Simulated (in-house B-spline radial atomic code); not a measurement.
Ionisation energies along the 47-electron series, configuration [Kr] 4d10 4f1, as differences of self-consistent energies. NIST's values go from ground level to ground level; the uncertainty of those that are theory runs from under 0.1 % in few-electron ions to several per cent in heavy many-electron ones. Computed with a B-spline radial code for spherical atoms: non-relativistic Hartree-Fock, average of the configuration, point nuclei.

For ions that NIST doesn't list, the configuration is carried over from the isoelectronic series.

This level leaves out relativity, spin-orbit splitting included, which matters for heavy ions.

| ion | configuration after | ionisation energy (eV) | IE/(q+1)² (eV) | -ε less Coulomb ΔSCF (eV) |
| --- | --- | --- | --- | --- |
| Bh60+ | [Kr] 4d10 | 3776.1 | 1.0148 | 2.4477 |
| Hs61+ | [Kr] 4d10 | 3892.9 | 1.0127 | 2.454 |
| Mt62+ | [Kr] 4d10 | 4011.3 | 1.0107 | 2.46 |
| Ds63+ | [Kr] 4d10 | ? | ? | ? |
| Rg64+ | [Kr] 4d10 | 4253.3 | 1.0067 | 2.4716 |
| Cn65+ | [Kr] 4d10 | 4376.8 | 1.0048 | 2.4772 |
| Fl67+ | [Kr] 4d10 | 4629.1 | 1.0011 | 2.4879 |
| Mc68+ | [Kr] 4d10 | 4757.8 | 0.99932 | 2.4931 |
| Lv69+ | [Kr] 4d10 | ? | ? | ? |
| Ts70+ | [Kr] 4d10 | ? | ? | ? |
| Og71+ | [Kr] 4d10 | 5154.1 | 0.99423 | 2.5078 |

Fill in the row of Ds63+.

ionisation energy (eV): 4131.4; IE/(q+1)² (eV): 1.0086; -ε less Coulomb ΔSCF (eV): 2.4659.

Fill in the row of Lv69+.

ionisation energy (eV): 4888.2; IE/(q+1)² (eV): 0.99758; -ε less Coulomb ΔSCF (eV): 2.4981.

Fill in the row of Ts70+.

ionisation energy (eV): 5020.3; IE/(q+1)² (eV): 0.99589; -ε less Coulomb ΔSCF (eV): 2.503.

Time and hardware: 22 timed runs behind this needed 0.04 to 0.09 s of wall time each (median 0.07 s), on one thread (processor not recorded).
